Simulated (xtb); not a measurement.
hydrogen isocyanide (CHN), singlet, at a GFN2-xTB geometry.

The xtb input:
```
$ xtb mol.xyz --gfn 2 --alpb acetonitrile --json

# file mol.xyz
3

C     -0.00000000    -0.00000000    -0.73320915
N      0.00000000     0.00000000     0.42522810
H      0.00000000     0.00000000     1.42265821
```

Question: What is the computed HOMO-LUMO gap (GFN2-xTB with ALPB(acetonitrile) run with xtb 6.7.1)?

Answer: 5.79 eV

Question: Predict the partial charges in atom order from GFN2-xTB with ALPB(acetonitrile).

Answer: C1 -0.12, N2 -0.10, H3 0.22

Question: Estimate the total energy that GFN2-xTB with ALPB(acetonitrile) returns for this input.

Answer: -5.4779 Eh

Question: Estimate the dipole moment that GFN2-xTB with ALPB(acetonitrile) returns for this input.

Answer: 2.93 D
